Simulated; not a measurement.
## Two structures, one formula

The two ends of one reaction step of C2H4BrCl, singlet (PBE0-D4/def2-TZVP).

A:

```tsv
atom	x (Å)	y (Å)	z (Å)
Br1	-1.3952	-1.6409	0.5763
C2	-0.1620	-0.5073	-0.4185
Cl3	1.3003	-1.4071	-0.8492
H4	-0.6773	-0.2897	-1.3496
C5	0.1713	0.7295	0.3672
H6	-0.7424	1.2808	0.5950
H7	0.8354	1.3656	-0.2222
H8	0.6699	0.4691	1.3009
```

B:

Br1  (-1.046, -1.646, 2.300)
C2  (0.118, 0.025, -1.021)
Cl3  (1.302, -1.152, -1.415)
H4  (-0.787, -0.068, -1.609)
C5  (0.288, 0.949, -0.089)
H6  (-0.504, 1.663, 0.104)
H7  (1.205, 1.028, 0.482)
H8  (-0.576, -0.799, 1.247)
(Å)

Computed with an electronic-structure code (basis: def2-TZVPP); correlated methods freeze the cores. Filled d shells of the heavier atoms are correlated. The def2 sets are not built for correlating such inner shells, so the correlated values are less sure here. B3LYP uses VWN-RPA correlation.

**Question.** Which structure is lower at CCSD(T), and by how much? (Judge from chemistry; the value comes from the calculation.)

**Answer.** By the calculation: A, by 17.92 kcal/mol (electronic energy, against the other). By their contacts, A is C₂H₄BrCl (CC(Cl)Br) and B is a complex of C₂H₃Cl (C=CCl) + HBr.

All methods give the same order:

| method | E(B) − E(A) (kcal/mol) |
| --- | --- |
| SPW92 | 23.11 |
| PBE-D4 | 18.34 |
| BLYP-D4 | 14.20 |
| r2SCAN-D4 | 18.95 |
| B97M-V | 17.59 |
| PBE0-D4 | 20.46 |
| B3LYP-D4 | 16.22 |
| r2SCAN0-D4 | 20.54 |
| BHLYP-D4 | 18.50 |
| CAM-B3LYP-D4 | 17.58 |
| wB97X-V | 20.71 |
| wB97M-V | 18.91 |
| B2PLYP | 16.95 |
| PBE-QIDH | 21.94 |
| RPA on PBE | 18.05 |
| HF | 15.15 |
| MP2 | 20.40 |
| CCSD | 17.92 |
| CCSD(T) | 17.92 |

No T1 diagnostic of these runs exceeds 0.009.

For scale, one of the runs: CCSD(T)/def2-TZVPP, 208 basis functions, launched by `dft run in.yaml --threads 4 --pin off --events-out ev --progress --plain --max-ram 9574MiB`. The run took 85 s on 4 CPU threads of an Arm Neoverse V1 (shared host), with 2.8 GiB of host memory at its peak.
